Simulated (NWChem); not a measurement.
Species: bifluoride (HF2 anion); SMILES of its parts F.[F-]

```xyz
3

F      0.0000     0.0000    -1.1503
H      0.0000     0.0000     0.0000
F      0.0000     0.0000     1.1503
```
Atoms are numbered in this order, from 1.

Computed with NWChem. Sets without diffuse functions describe the anion's extra electron poorly. Geometry: optimised at B3LYP/def2-SVPD. GIAO values for the isolated, static molecule; σ is the absolute isotropic shielding.

Task: What does the run give for Hartree-Fock/pcSseg-2? Quantities: σ F1 (ppm); σ H2 (ppm).

Result: σ F1 (ppm): 409.2
σ H2 (ppm): 11.26
